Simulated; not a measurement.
Consider the substitution at a C–Al bond: `CB[CH2][AlH2]` + NH₃ → `CBCN` + `[AlH3]`.

Calculated with an electronic-structure code (gas phase, PBE0-D4/def2-TZVP geometries, no zero-point term in ΔE). CCSD(T)/CBS adds triple-zeta CCSD(T) − MP2 to the extrapolated MP2 energy (def2 sets, frozen cores). This one scheme is used for every species. Functionals use def2-TZVPP. HSE06 is defined as in plane-wave codes. Each species was taken in one conformer, which may not be the lowest.

```json
{"level": "revPBE-D4", "ΔE (kcal/mol)": "28.8", "difference from CCSD(T)/CBS": "-1.2"}
{"level": "BLYP-D4", "ΔE (kcal/mol)": "28.5", "difference from CCSD(T)/CBS": "-1.5"}
{"level": "r2SCAN-D4", "ΔE (kcal/mol)": "30.5", "difference from CCSD(T)/CBS": "0.5"}
{"level": "r2SCANh-D4", "ΔE (kcal/mol)": "30.3", "difference from CCSD(T)/CBS": "0.3"}
{"level": "r2SCAN0-D4", "ΔE (kcal/mol)": "30.0", "difference from CCSD(T)/CBS": "0.0"}
{"level": "HSE06-D4", "ΔE (kcal/mol)": "29.4", "difference from CCSD(T)/CBS": "-0.6"}
{"level": "CAM-B3LYP-D4", "ΔE (kcal/mol)": "27.4", "difference from CCSD(T)/CBS": "-2.6"}
{"level": "PBE", "ΔE (kcal/mol)": "29.2", "difference from CCSD(T)/CBS": "-0.8"}
{"level": "r2SCAN", "ΔE (kcal/mol)": "30.4", "difference from CCSD(T)/CBS": "0.4"}
{"level": "CAM-B3LYP", "ΔE (kcal/mol)": "26.9", "difference from CCSD(T)/CBS": "-3.1"}
{"level": "CCSD(T)/def2-SVP", "ΔE (kcal/mol)": "25.7", "difference from CCSD(T)/CBS": "-4.3"}
{"level": "CCSD/def2-TZVPP", "ΔE (kcal/mol)": "28.5", "difference from CCSD(T)/CBS": "-1.5"}
{"level": "SCS-MP2/def2-QZVPP", "ΔE (kcal/mol)": "29.3", "difference from CCSD(T)/CBS": "-0.7"}
{"level": "HF/CBS(def2)", "ΔE (kcal/mol)": "24.0", "difference from CCSD(T)/CBS": "-6.0"}
{"level": "MP2/CBS(def2)", "ΔE (kcal/mol)": "31.7", "difference from CCSD(T)/CBS": "1.7"}
{"level": "CCSD/CBS(def2)", "ΔE (kcal/mol)": "29.1", "difference from CCSD(T)/CBS": "-0.9"}
{"level": "CCSD(T)/CBS", "ΔE (kcal/mol)": "30.0", "difference from CCSD(T)/CBS": "0"}
```

Largest T1 diagnostic among the species: 0.011.

The D4 term adds +0.7 kcal/mol with B3LYP and +0.4 kcal/mol with PBE0; it sums over pairs of atoms, weighted by their polarisabilities, and B3LYP, whose exchange is more repulsive, gets the larger term. At CCSD(T), def2-SVP lies −4.3 kcal/mol from the extrapolated value and def2-TZVPP −0.6 kcal/mol. Leaving LDA and LC-ωPBE aside and taking each functional with its dispersion term where it has one, the values, not all of them listed here, spread over 3.2 kcal/mol, from ωB97X-V to r2SCAN-D4.

B3LYP here is the variant with VWN-RPA as its local correlation; programs differ in this.

CCSD(T)/CBS has its own doubt, a few kJ/mol and more with outer-core shells, so smaller differences from it don't rank the levels.

Wall-clock times of runs on species here (4 to 12 atoms): HSE06-D4/def2-TZVPP single point, 0.4 s; PBE0-D4/def2-TZVPP single point (4 runs), 0.35 to 3.5 s each; LC-wPBE/def2-TZVPP single point (3 runs), 0.75 to 3.4 s each; r2SCAN-D4/def2-TZVPP single point (4 runs), 0.85 to 6 s each; MP2/def2-QZVPP single point (2 runs), 25 to 31 s each; CCSD(T)/def2-TZVPP single point (4 runs), 0.85 s to 8.6 min each. They ran on 2 threads of various AMD EPYC and Arm Neoverse processors (where recorded). Some hosts were shared, so the times are rough. The program was a development build.
